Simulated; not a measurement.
Results of a calculation; reference values are marked as such.
Numerical settings for the dubnium ion Db3+, [Rn] 5f14 6d2. Level of theory: Dirac Kohn-Sham, PBE, spin-unpolarised, spherical densities, point nucleus; open shells are shared between the two j in proportion to 2j + 1 (a radial shooting solver on a logarithmic mesh with Libxc functionals). The defaults (mesh step 0.008 in ln r, mesh end at 40 bohr or more with all orbitals vanishing there, Anderson mixing 0.5 over 9 steps, residual threshold near 1e-9 with the energy settled to 1e-9 hartree or 1e-11 of itself, here a cap of 77 iterations) give E = -39791.221 hartree and 6d5/2 at -26.628 eV in 15 iterations. Run on one thread of a shared host, so times are rough (Intel(R) Xeon(R) 6975P-C): 0.19 s of CPU time, 0.19 s wall, 15 iterations on 2546 mesh points. Changes against that run (0 stands for a change within the tolerance of the run):

| setting | iterations | converged | E (mhartree) | e(6d5/2) (meV) | CPU (s) |
|---|---|---|---|---|---|
| mesh step in ln r 0.12 | 4 | no | diverged | - | 0.01 |
| mesh step in ln r 0.08 | 2 | no | diverged | - | 0.05 |
| mesh step in ln r 0.02 | 15 | yes | +0.00334 | 0 | 0.08 |
| mesh end (bohr) 2 | 14 | level above zero | +9.29e+03 | +6.68e+04 | 0.14 |
| mesh end (bohr) 20 | 15 | yes | 0 | 0 | 0.18 |
| residual threshold 1e-13 | 22 | yes | 0 | 0 | 0.23 |
| residual threshold 1e-16 | 77 | no | 0 | 0 | 0.45 |
| mixing 1 | 13 | yes | 0 | 0 | 0.17 |
| linear mixing, mixing 0.5 | 31 | yes | 0 | 0 | 0.31 |
| linear mixing, mixing 0.2 | 77 | no | 0 | 0 | 0.68 |
| mixing history 3 | 19 | yes | 0 | 0 | 0.21 |
| iteration cap 5 | 5 | no | +16.7 | -155 | 0.09 |

Settled on a wrong energy, with an occupied level pushed above zero by the early mesh end: mesh end (bohr) 2 (+9.29 hartree). Apart from these: no run marked as converged misses the energy by more than 1 mhartree. A mesh that ends early acts as a hard wall.
